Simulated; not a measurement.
Species: Cf1.1+. Configuration: [Kr] 4d10 4f14 5s2 5p5.9 5d10 5f10 6s2 6p6 7s1 (fractional occupations, a model configuration). All-electron calculation, scalar-relativistic Kohn-Sham, LDA (Slater exchange, Perdew-Wang correlation), spin-unpolarised, spherical densities, point nucleus. Program: a radial shooting solver on a logarithmic mesh with Libxc functionals.

Radial electron density D(r) = 4 pi r^2 rho(r):

```
   r/bohr * D(r) (the largest magnitude, 192, reaches the edge; | marks zero)
0.0007081 |     *
0.0009674 |        *
 0.001332 |            *
  0.00182 |                 *
 0.002506 |                       *
 0.003452 |                              *
 0.004716 |                                    *
 0.006494 |                                        *
 0.008943 |                                        *
  0.01222 |                                     *
  0.01682 |                                   *
  0.02299 |                                         *
  0.03165 |                                                    *
  0.04359 |                                                      *
  0.05955 |                                             *
  0.08201 |                                               *
   0.1129 |                                                      *
   0.1543 |                                        *
   0.2125 |                                   *
   0.2903 |                                      *
   0.3998 |                    *
   0.5505 |             *
   0.7521 |           *
    1.036 |      *
    1.415 |   *
    1.949 | *
    2.683 *
    3.666 *
    5.049 *
    6.953 *
    9.498 *
```

D(r) has 4 maxima, at r = 0.00750, 0.0387, 0.109, 0.264 bohr, and minima at 0.0155, 0.0682, 0.190 bohr, inside which lie 1.81, 10.77, 30.24 electrons.

Time and hardware: the calculation behind this took 0.22 s (wall time) on one thread (processor not recorded).
